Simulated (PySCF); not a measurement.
MP for M along the halogens

PBE0 with triple-zeta basis sets in PySCF, for the lowest determinant that a PBE0 search found; no spin–orbit coupling. De refers to high-spin ground-configuration atoms. A positive dipole means M(−)P(+).

```json
{"M": "F", "basis": "def2-TZVPPD", "state (unpaired electrons)": "triplet (π ↑↑)", "Re (Å)": "1.595", "ωe (cm⁻¹)": "855", "De (eV)": "4.72", "μ (D)": "0.75"}
{"M": "Br", "basis": "def2-TZVPPD", "state (unpaired electrons)": "triplet (π ↑↑)", "Re (Å)": "2.173", "ωe (cm⁻¹)": "443", "De (eV)": "3.07", "μ (D)": "0.33"}
{"M": "I", "basis": "def2-TZVPP", "state (unpaired electrons)": "triplet (π ↑↑)", "Re (Å)": "2.370", "ωe (cm⁻¹)": "381", "De (eV)": "2.59", "μ (D)": "-0.09"}
{"M": "At", "basis": "x2c-TZVPPall", "state (unpaired electrons)": "triplet (π ↑↑)", "Re (Å)": "2.462", "ωe (cm⁻¹)": "352", "De (eV)": "2.38", "μ (D)": "-0.44"}
```

Task: By what factor does the harmonic wavenumber vary along the series?

Result: At PBE0 it runs from 352 cm⁻¹ (PAt) to 855 cm⁻¹ (PF), a factor of 2.43.

The rows differ in basis set, which adds steps of its own.

Down a group the atoms grow and get heavier, so bonds lengthen and wavenumbers fall; this series shows no clear exception.

Spin–orbit coupling is left out, which matters for elements this heavy, above all for dissociation energies. States were picked by a PBE0 search and need not be the measured ground states.
